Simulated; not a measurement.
A nudged elastic band was laid between two geometries of H4SSiTe (7 atoms, charge 0, multiplicity 1).

These are results of an electronic-structure code, RKS PBE0-D4/def2-SVP, not measurements.

- movable images: 7
- climbing image: yes
- spring: 5.0 eV/Å²
- optimiser: quadratic models (default)
- start path: through a guess of the saddle point
- force threshold: 0.03 eV/Å
- iteration limit: 40
- end points: relaxed

Image 0:

```xyz
7
Properties=species:S:1:pos:R:3
Si -0.934 0.537 -0.177
S 0.529 0.356 1.396
Te 1.558 -1.720 0.678
H -1.851 -0.639 -0.198
H -0.274 0.675 -1.508
H -1.702 1.780 0.138
H 2.674 -0.990 -0.328
```

Image 8:

```xyz
7
Properties=species:S:1:pos:R:3
Si -1.013 0.342 -0.218
S -0.054 -1.074 1.094
Te 2.057 -1.272 -0.085
H -2.377 0.547 0.357
H -1.119 -0.195 -1.605
H -0.274 1.638 -0.241
H 2.779 0.015 0.698
```

What changes between the two ends?

No bond is made or broken. The dihedral H5–Si1–S2–Te3 goes from -63 to 59°. The two ends are copies of one structure, up to a mirror image or an exchange of like atoms.

Give the energies along the band, and the barrier.

The forces met the threshold. The highest image is number 4 of 0 to 8, 10.1 kJ/mol above the ends, which have the same energy within 2 meV. A vibrational analysis at the climbing image gives one clearly imaginary mode, 141i cm⁻¹: a first-order saddle point.

```tsv
image	path coordinate (Å)	energy (kJ/mol)	dihedral H5–Si1–S2–Te3 (°)
0	0.00	0.0	-63
1	0.45	1.6	-49
2	0.91	5.3	-34
3	1.36	8.7	-18
4	1.82	10.1	-2
5	2.27	8.5	14
6	2.73	5.1	30
7	3.18	1.6	45
8	3.64	0.0	59
```

What is the geometry of the highest image?


```xyz
7
Properties=species:S:1:pos:R:3
Si -1.043 0.436 -0.170
S 0.222 -0.297 1.431
Te 1.889 -1.622 0.279
H -2.435 -0.066 0.030
H -0.515 -0.024 -1.484
H -1.071 1.929 -0.122
H 2.954 -0.356 0.036
```

What are the harmonic wavenumbers there?

141i, 138, 195, 350, 502, 612, 622, 651, 914, 923, 951, 2115, 2230, 2236, 2259 cm⁻¹.

The run took 3.4 min on 1 CPU thread of a shared host.
